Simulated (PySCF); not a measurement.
**A survey of 19F NMR shifts**

In vacuum, one averaged value for each set of equivalent atoms, one conformer, non-relativistic. Structure optimised with GFN2-xTB; σ from GIAO-PBE0/pcSseg-1; PySCF.

Shieldings were converted by a linear fit to measured shifts: 19F (scatter 6.0 ppm rms, 7.0 ppm with the 5 outliers that the fit left out vs CFCl3, solution or neat liquid, with a term for F on sp3 carbon). A few per cent of atoms miss by over 2 rms, more outside the fitted compound classes.

Give the 19F shifts of `FC(F)[C@@H]1C[C@@H]2C=C[C@H]1C2`, `FC/C=C/C(Cl)Cl`, `CC#C[C@H](C#N)C(F)=C(F)F`, `FC1=CC(OC(F)(F)F)=CC1`, `C=C/C(C=C(F)F)=C\CC`, `FC/C=C\C(Cl)Cl`, `F/C=C1C=C\1C(F)(F)F`.

Results:


| compound | environment | δ (ppm) |
| --- | --- | --- |
| [F:1][CH:2]([F:3])[C@@H:4]1[CH2:5][C@@H:6]2[CH:7]=[CH:8][C@H:9]1[CH2:10]2 | F3: fluorine of a CF2 group | -115.2 |
| [F:1][CH:2]([F:3])[C@@H:4]1[CH2:5][C@@H:6]2[CH:7]=[CH:8][C@H:9]1[CH2:10]2 | F1: fluorine of a CF2 group | -122.6 |
| FC/C=C/C(Cl)Cl | fluorine on an sp3 carbon | -228.1 |
| [CH3:1][C:2]#[C:3][C@H:4]([C:5]#[N:6])[C:7]([F:8])=[C:9]([F:10])[F:11] | F10: vinylic fluorine | -93.3 |
| [CH3:1][C:2]#[C:3][C@H:4]([C:5]#[N:6])[C:7]([F:8])=[C:9]([F:10])[F:11] | F11: vinylic fluorine | -104.3 |
| [CH3:1][C:2]#[C:3][C@H:4]([C:5]#[N:6])[C:7]([F:8])=[C:9]([F:10])[F:11] | F8: vinylic fluorine | -168.7 |
| [F:1][C:2]1=[CH:3][C:4]([O:5][C:6]([F:7])([F:8])[F:9])=[CH:10][CH2:11]1 | F7/8/9: fluorine of an OCF3 group (×3) | -60.5 |
| [F:1][C:2]1=[CH:3][C:4]([O:5][C:6]([F:7])([F:8])[F:9])=[CH:10][CH2:11]1 | F1: vinylic fluorine | -110.6 |
| [CH2:1]=[CH:2]/[C:3]([CH:4]=[C:5]([F:6])[F:7])=[CH:8]\[CH2:9][CH3:10] | F7: vinylic fluorine | -67.0 |
| [CH2:1]=[CH:2]/[C:3]([CH:4]=[C:5]([F:6])[F:7])=[CH:8]\[CH2:9][CH3:10] | F6: vinylic fluorine | -82.8 |
| FC/C=C\C(Cl)Cl | fluorine on an sp3 carbon | -222.3 |
| [F:1]/[CH:2]=[C:3]1[CH:4]=[C:5]\1[C:6]([F:7])([F:8])[F:9] | F7/8/9: fluorine of a CF3 group (×3) | -60.9 |
| [F:1]/[CH:2]=[C:3]1[CH:4]=[C:5]\1[C:6]([F:7])([F:8])[F:9] | F1: vinylic fluorine | -180.4 |

Time and hardware: 7 timed runs behind this (PBE0/pcSseg-1 NMR shielding; inputs of 11 to 20 atoms) needed 14 to 46 s of wall time each (median 31 s), on one thread of Arm Neoverse V1 or Arm Neoverse V2 (where recorded). Some hosts were shared with other jobs.
